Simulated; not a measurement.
All-electron atom: the nitrogen ion N+ in [He] 2s2 2p2.

Method: Dirac Kohn-Sham, BLYP, spin-unpolarised, spherical densities, point nucleus; open shells are shared between the two j in proportion to 2j + 1; computed with a radial shooting solver on a logarithmic mesh with Libxc functionals.

Energy parts (eV):
total: -1469.945
kinetic: 1467.972
electron-nucleus: -3373.958
Hartree: 606.239
exchange-correlation: -170.199

Orbitals (lengths in bohr, moments of r in powers of bohr):
| orbital | occ. | eigenvalue (eV) | <r^4> |
|---|---|---|---|
| 1s1/2 | 2 | -402.3524 | 0.01340 |
| 2s1/2 | 2 | -32.3296 | 6.522 |
| 2p1/2 | 0.666667 | -20.7009 | 9.690 |
| 2p3/2 | 1.33333 | -20.6765 | 9.722 |

The highest occupied level is 2p3/2 at -20.677 eV. Summed over all electrons, <r^2> = 8.003 bohr^2, which gives a Langevin (diamagnetic) susceptibility term of -6.34 x 10^-6 cm^3/mol. For comparison, the ionisation energy in NIST's Atomic Spectra Database is 29.601 eV (semi-empirical). In exact Kohn-Sham theory the highest level is minus the ionisation energy, but local and semilocal functionals leave it too shallow, through self-interaction and a potential that decays too fast; potentials with the right tail come closer. The density falls to 0.001 e/bohr^3 at r = 3.03 bohr.

Beside tabulated values, note that spin-unpolarised runs miss the spin-polarisation part of the exchange energy of open shells.

The run behind this took 0.07 s (wall time) on one thread (processor not recorded).
